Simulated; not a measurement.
The numbers below are computed, except where a source is named.
Cs19+, 36 electrons, occupied as [Kr]. Code: a radial shooting solver on a logarithmic mesh with Libxc functionals. Model: Dirac Kohn-Sham, PBE, spin-unpolarised, spherical densities, finite nucleus; Fermi nuclear charge, rms radius 4.8041 fm.

Radial electron density D(r) = 4 pi r^2 rho(r):

| r (bohr) | D(r) (e/bohr) |
|---|---|
| 0.001499 | 4.518 |
| 0.001921 | 6.793 |
| 0.002461 | 10.08 |
| 0.003154 | 14.71 |
| 0.004042 | 21.02 |
| 0.005179 | 29.21 |
| 0.006637 | 39.21 |
| 0.008505 | 50.37 |
| 0.0109 | 61.23 |
| 0.01385 | 69.35 |
| 0.01775 | 73.05 |
| 0.02275 | 71.13 |
| 0.02916 | 66.11 |
| 0.03736 | 64.08 |
| 0.04788 | 70.81 |
| 0.06135 | 84.46 |
| 0.07862 | 92.84 |
| 0.1007 | 84.91 |
| 0.1291 | 68.55 |
| 0.1654 | 65.41 |
| 0.212 | 76.15 |
| 0.2717 | 72.42 |
| 0.3482 | 45.47 |
| 0.4461 | 23.95 |
| 0.5717 | 19.90 |
| 0.7326 | 15.02 |
| 0.9388 | 5.673 |
| 1.203 | 0.8976 |
| 1.542 | 0.04963 |
| 1.976 | 0.0007438 |

D(r) has 3 maxima, at r = 0.0183, 0.0799, 0.233 bohr, and minima at 0.0356, 0.152 bohr, inside which lie 2.02, 11.06 electrons.

The run behind this took 0.11 s of wall time on one thread (processor not recorded).
